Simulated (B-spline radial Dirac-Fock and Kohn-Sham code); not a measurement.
## Ionisation of each subshell: Bk⁴⁺

System: Bk⁴⁺, [Rn] 5f7, inside a Watson sphere of charge -4 and radius 2.4 Å (a model of the Madelung potential; inside it an electron's potential energy is raised by 24.0 eV); nuclear rms radius 5.8153 fm (A = 247).

Input of the calculation (task.json; shells as n, l, electrons):

```json
{"items": [{
  "Z": 97,
  "q": 4,
  "cfg": [[1, 0, 2], [2, 0, 2], [2, 1, 6], [3, 0, 2], [3, 1, 6], [3, 2, 10], [4, 0, 2], [4, 1, 6], [4, 2, 10], [4, 3, 14], [5, 0, 2], [5, 1, 6], [5, 2, 10], [5, 3, 7], [6, 0, 2], [6, 1, 6]],
  "A": 247,
  "rrms": 5.8153,
  "watson": [-4, 2.4],
  "do": ["binding"]
}]}
```

Run with: `python xray_run.py task.json out`

These are calculated numbers from a radial B-spline solver; the model is relaxed Dirac-Fock hole states (ΔSCF) with Breit and QED corrections and a finite nucleus. Correlation and solid-state effects are left out. Energies are counted from the vacuum level.

All terms are in eV, carry their sign (relaxation lowers the binding energy) and add up to the binding energy; ⟨r⟩ is the mean radius of the orbital in the initial state.

```
  subshell  −ε (Koopmans)  relaxation    Breit      QED  binding energy  ⟨r⟩ (bohr)
    K (1s)       132577.0     -109.39  -578.40  -309.87        131579.4       0.013
   L1 (2s)        25489.3      -65.33   -73.82   -53.11         25297.0       0.052
L2 (2p1/2)        24600.5      -71.58  -122.31    -5.59         24401.0       0.042
L3 (2p3/2)        19599.1      -64.36   -62.40    -7.26         19465.1       0.053
   M1 (3s)         6649.8      -37.20   -14.93   -12.47          6585.2       0.136
M2 (3p1/2)         6244.5      -38.96   -25.11    -1.69          6178.7       0.127
M3 (3p3/2)         5065.2      -34.97   -11.94    -1.99          5016.3       0.147
M4 (3d3/2)         4435.2      -38.91   -10.84     0.83          4386.3       0.126
M5 (3d5/2)         4205.2      -37.64    -7.17     0.27          4160.6       0.132
   N1 (4s)         1810.6      -17.58    -3.52    -3.37          1786.1       0.293
N2 (4p1/2)         1623.6      -17.81    -6.06    -0.38          1599.3       0.291
N3 (4p3/2)         1304.1      -15.72    -2.44    -0.48          1285.5       0.327
N4 (4d3/2)         1008.2      -16.13    -1.88     0.25           990.5       0.322
N5 (4d5/2)          950.3      -15.53    -0.98     0.11           933.9       0.333
N6 (4f5/2)          560.1      -16.62    -0.10     0.24           543.6       0.318
N7 (4f7/2)          544.5      -16.29     0.30     0.18           528.7       0.324
   O1 (5s)          444.3       -7.05    -0.81    -0.86           435.5       0.605
O2 (5p1/2)          366.3       -6.75    -1.36    -0.07           358.2       0.626
O3 (5p3/2)          286.4       -5.63    -0.45    -0.09           280.3       0.702
O4 (5d3/2)          169.0       -4.86    -0.24     0.07           164.0       0.774
O5 (5d5/2)          156.8       -4.54    -0.05     0.04           152.2       0.800
 O6,7 (5f)          31.18       -2.48     0.12     0.04           28.86       1.113
   P1 (6s)          84.66       -1.24    -0.16    -0.18           83.08       1.317
P2 (6p1/2)          58.26       -1.07    -0.24    -0.01           56.93       1.433
P3 (6p3/2)          43.08       -0.70    -0.06    -0.01           42.31       1.638
```

For the deepest level, K (1s), the Breit terms make up -0.440 % of the binding energy, QED -0.236 % and orbital relaxation -0.083 %.

Spin-orbit splittings: 2p 4935.9 eV, 3p 1162.5 eV, 3d 225.7 eV, 4p 313.8 eV, 4d 56.60 eV, 4f 14.89 eV, 5p 77.90 eV, 5d 11.81 eV.
